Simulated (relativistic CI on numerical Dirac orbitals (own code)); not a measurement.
**Slater and spin-orbit integrals, Fm31+**

Computed by Dirac-Coulomb-Breit CI, orbitals from a KLI potential per configuration, model QED (radiative potential, 1s self-energy scaled to tabulated hydrogen-like ionisation energies), unscaled Slater integrals (own radial code, finite nucleus).

Slater integrals F^k, G^k are unscaled and averaged over j, outside the closed core [Kr] 4d10 4f14; ζ comes from projecting the Hamiltonian with its Breit term on Σ l·s of the shell.

- 5s²5p⁶5d: ζ(5d) = 64644 cm⁻¹; <r>(5d) = 0.6372, <r^2>(5d) = 0.4564 (bohr units).
- 5s²5p⁶5f: ζ(5f) = 10995 cm⁻¹; <r>(5f) = 0.6816, <r^2>(5f) = 0.5266 (bohr units).
- 5s²5p⁵5d²: ζ(5p) = 624910, F^2(5d,5d) = 163220, F^4(5d,5d) = 113180, F^2(5p,5d) = 168350, G^1(5p,5d) = 208470, G^3(5p,5d) = 133470, ζ(5d) = 64869 cm⁻¹; <r>(5p) = 0.5861, <r^2>(5p) = 0.3848, <r>(5d) = 0.6368, <r^2>(5d) = 0.4558 (bohr units).

(1) Give the Racah parameters of the d shell in 5s²5p⁵5d².

Averages of the first 10 configurations, taken without configuration mixing, which lowers the lowest level and can move excited configurations by several eV; other configurations of the list can lie among them:

```
Configuration  Parity  States  Average energy above the lowest level (eV)
     5s²5p⁶5d    even      10                                        13.4
     5s²5p⁶5f     odd      14                                       187.4
    5s²5p⁵5d²     odd     270                                       193.5
     5s²5p⁶5g    even      18                                       340.1
     5s²5p⁶6s    even       2                                       215.8
     5s5p⁶5d²    even      90                                       363.2
   5s²5p⁵5d5f    even     840                                       365.9
     5s²5p⁶6p     odd       6                                       289.1
   5s²5p⁵5d5g     odd    1080                                       518.9
    5s5p⁶5d5f     odd     280                                       536.2
```

Results:

(1) B = F²/49 − 5F⁴/441 = 2048 cm⁻¹ and C = 35F⁴/441 = 8983 cm⁻¹.

Run time: the run behind this took 3.3 s of wall time on one thread of Arm Neoverse N1. The host was shared with other jobs.
